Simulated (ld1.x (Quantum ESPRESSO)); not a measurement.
# Nd (Z = 60): ultrasoft pseudisation with PBE, scalar-relativistic reference atom.

ld1.x (Quantum ESPRESSO) 7.5 input, shortened:

```
&input
   title='Nd', zed=60., rel=1, dft='PBE', iswitch=3,
   config='[Xe] 4f4 5d0.5 6s1.5 6p0'
 /
 &inputp
   pseudotype=3, tm=.true., lloc=-2, rcloc=2.90,
   nlcc=.true., rcore=0.75
 /
8
6S  1  0   1.50   0.00  3.25  3.65  0.0
6S  1  0   0.00   0.35  3.25  3.65  0.0
5P  2  1   6.00   0.00  2.30  2.45  0.0
6P  3  1   0.00   0.00  2.30  2.45  0.0
5D  3  2   0.50   0.00  2.90  3.55  0.0
5D  3  2   0.00   0.35  2.90  3.55  0.0
4F  4  3   4.00   0.00  1.25  1.40  0.0
4F  4  3   0.00   0.70  1.25  1.40  0.0
 &test
   configts(1)='4f4 5p6 5d0.5 6s1.5 6p0'
 /
```

All-electron outer shells of the reference configuration (PBE, scalar-relativistic, ld1.x):

| shell | level (eV) | outermost node (bohr) | outermost maximum (bohr) |
| --- | --- | --- | --- |
| 4d | -116.08 | 0.29 | 0.62 |
| 5s | -39.81 | 0.72 | 1.32 |
| 5p | -21.48 | 0.77 | 1.50 |
| 6s | -3.27 | 1.78 | 3.83 |
| 5d | -1.56 | 0.88 | 2.27 |
| 4f | -1.15 | – | 0.67 |
| 6p | -1.12 | 2.15 | 5.17 |

Problem. Does the generator finish with these settings?

Solution. No. ld1.x (Quantum ESPRESSO) 7.5 stopped with "run_pseudo: Errors in PS-KS equation": the pseudo-atom solver did not find the valence states with the expected number of nodes, which is the usual sign of a ghost state. Before that it printed "Warning: n=1, l=0 expected 0 nodes, found 1".

Cost: the calculation behind this lasted 1.5 s of wall time on one thread (processor not recorded).
